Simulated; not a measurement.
Program: an electronic-structure code.

Input:

```yaml
crystal:
  periodic: [false, false, false]
  atoms:
    - { symbol: Si, position_ang: [-0.751296, 1.593953, 0.569552] }
    - { symbol: C, position_ang: [0.015258, 0.146346, 0.192231] }
    - { symbol: B, position_ang: [0.619621, -1.024841, -0.140678] }
    - { symbol: S, position_ang: [1.464834, -2.535358, -0.462346] }
    - { symbol: H, position_ang: [-1.756448, 2.255074, -0.297846] }
    - { symbol: H, position_ang: [-0.507753, 2.368817, 1.810198] }
    - { symbol: H, position_ang: [0.915784, -2.803991, -1.671111] }
basis:
  gaussian: { orbitals: "6-31G*" }
hamiltonian:
  xc: b3lyp
  dispersion: d4
neb:
  order_check: false
  images: 7
  f_tol: 0.05
  max_iterations: 8
  optimiser: fire
  climbing: immediate
  final_atoms:
    - { symbol: H, position_ang: [1.56283426, -1.99868654, -1.3885051] }
    - { symbol: H, position_ang: [-0.31841888, 2.51001756, 1.39788473] }
    - { symbol: H, position_ang: [-1.53932391, 0.95889865, -0.50078012] }
    - { symbol: S, position_ang: [0.65771443, -2.3453073, -0.44249991] }
    - { symbol: B, position_ang: [-0.11172398, -0.77203676, -0.30320915] }
    - { symbol: C, position_ang: [-0.67988203, 0.4743627, -0.04850073] }
    - { symbol: Si, position_ang: [0.42880011, 1.17275169, 1.28561029] }
  initial_path: idpp
```

Command:

```bash
$ dft run input.yaml --threads 1 --pin off --max-ram 2048MiB --backend cpu --events-out ev --progress --plain --runs-dir out
```

Problem. What happens when this is run?

Solution. The input was rejected before any iteration.

```
Error: 6 input errors — fix all and re-run
  1. invalid value for `neb.final_atoms`: atom 0 is H but atom 0 of crystal.atoms is Si — the final endpoint must list the same atoms in the same order
  2. invalid value for `neb.final_atoms`: atom 1 is H but atom 1 of crystal.atoms is C — the final endpoint must list the same atoms in the same order
  3. invalid value for `neb.final_atoms`: atom 2 is H but atom 2 of crystal.atoms is B — the final endpoint must list the same atoms in the same order
  4. invalid value for `neb.final_atoms`: atom 4 is B but atom 4 of crystal.atoms is H — the final endpoint must list the same atoms in the same order
  5. invalid value for `neb.final_atoms`: atom 5 is C but atom 5 of crystal.atoms is H — the final endpoint must list the same atoms in the same order
  6. invalid value for `neb.final_atoms`: atom 6 is Si but atom 6 of crystal.atoms is H — the final endpoint must list the same atoms in the same order
```

The B3LYP-D4/6-31G* path search behind this (7 atoms in its input) lasted 0.03 s of wall time on one thread of Arm Neoverse V1. The host was shared with other jobs. The program was a development build.
